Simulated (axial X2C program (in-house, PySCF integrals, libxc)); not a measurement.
**GeAt: from Re and ωe to a spectrum**

A bond curve at the PBE0 level, 2c, was computed with an in-house relativistic program for diatomic molecules (basis At dyall-cv3z [12s14p10d5f1g], Ge dyall-cv3z [9s9p7d4f1g] (cores contracted in-house)) for the state Ω = 1/2 (⟨Sz⟩ = -0.49, ⟨Lz⟩ = 0.99 at PBE0). Its fit gives Re = 2.6268 Å, ωe = 208.3 cm⁻¹, ωexe = 0.438 cm⁻¹ and αe = 1.312e-04 cm⁻¹; the masses are 209.9871 and 73.9212 u. Two-component means X2C with spin–orbit coupling and atomic mean-field Coulomb and Gaunt terms.

Task: Find the reduced mass, Be and the force constant.

Result: From the PBE0 values: μ = 54.6743 u. Be = 16.8576/(μ Re²) = 0.04468 cm⁻¹. k = 5.8918×10⁻⁷ μ ωe² = 1.4 mdyn/Å.

Task: Where do the fundamental and the first overtone lie?

Result: ν(1←0) = ωe − 2ωexe = 207.4 cm⁻¹; ν(2←0) = 2ωe − 6ωexe = 414.0 cm⁻¹.

Task: A Morse curve ties αe to the other constants (Pekeris). How well does that hold?

Result: αe(Morse) = 6Be²/ωe × (√(ωexe/Be) − 1) = 1.226e-04 cm⁻¹; the PBE0 curve gives 1.312e-04 cm⁻¹, a ratio of 0.93.

Task: Estimate the centrifugal constant by the Kratzer relation.

Result: D = 4Be³/ωe² = 8.23e-09 cm⁻¹.

Task: The dipole moment p changes by 4.23 D/Å at Re. What harmonic infrared intensity follows?

Result: I = 42.256 × (dp/dR)²/μ = 14 km/mol.

One determinant describes the state; a PBE0 search over occupations chose it and may have missed a lower one. Density functionals use the spin component along the axis (collinear). Without a current term, density functionals place determinants with orbital angular momentum somewhat too high. PBE0 can misorder states that lie within some tenths of an eV, so this need not be the ground state of the molecule. The nearest other 2c determinant of the search, Ω = 3/2, lies 0.32 eV up at the distance of the search.

Cost: the run behind this (2 atoms in its input) needed 28 s of wall time on one thread of Arm Neoverse V1. The host was shared with other jobs.
